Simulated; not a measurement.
Task: Species: Cf XX. Configuration: [Xe] 4f14 5d10 6s1 (the NIST ground configuration). Method: Dirac Kohn-Sham, relativistic LDA (MacDonald-Vosko exchange, VWN5 correlation), spin-unpolarised, spherical densities, finite nucleus; Fermi nuclear charge, rms radius 5.84 fm (estimated from 0.836 A^(1/3) + 0.57 fm); computed with a radial shooting solver on a logarithmic mesh with Libxc functionals. Some entries of the table are withheld. Estimate them.

orbital,occ.,eigenvalue (hartree),<r> (bohr)
1s1/2,2,-4939.546,0.01247
2s1/2,2,-958.3275,0.05143
2p1/2,2,(1),0.04124
2p3/2,4,(2),0.05226
3s1/2,2,-258.1381,(3)
3p1/2,2,-244.0461,0.1255
3p3/2,4,-199.4086,0.1452
3d3/2,4,(4),(5)
3d5/2,6,(6),(7)
4s1/2,2,-78.96257,0.2894
4p1/2,2,(8),(9)
4p3/2,4,(10),(11)
4d3/2,4,-49.96012,0.3177
4d5/2,6,-47.77117,0.3286
4f5/2,6,-34.04887,0.3112
4f7/2,8,-33.44195,0.3164
5s1/2,2,-28.93004,0.5814
5p1/2,2,-26.20316,0.5966
5p3/2,4,-22.91498,0.6662
5d3/2,4,-18.79003,0.7094
5d5/2,6,-18.24957,0.7294
6s1/2,1,-14.13712,1.069

Result: 
(1) 2p1/2 eigenvalue (hartree): -928.0779
(2) 2p3/2 eigenvalue (hartree): -737.8417
(3) 3s1/2 <r> (bohr): 0.1342
(4) 3d3/2 eigenvalue (hartree): -177.1335
(5) 3d3/2 <r> (bohr): 0.1246
(6) 3d5/2 eigenvalue (hartree): -168.3629
(7) 3d5/2 <r> (bohr): 0.1303
(8) 4p1/2 eigenvalue (hartree): -72.42585
(9) 4p1/2 <r> (bohr): 0.2863
(10) 4p3/2 eigenvalue (hartree): -60.34476
(11) 4p3/2 <r> (bohr): 0.3241

The run behind this took 0.17 s on one thread (processor not recorded).
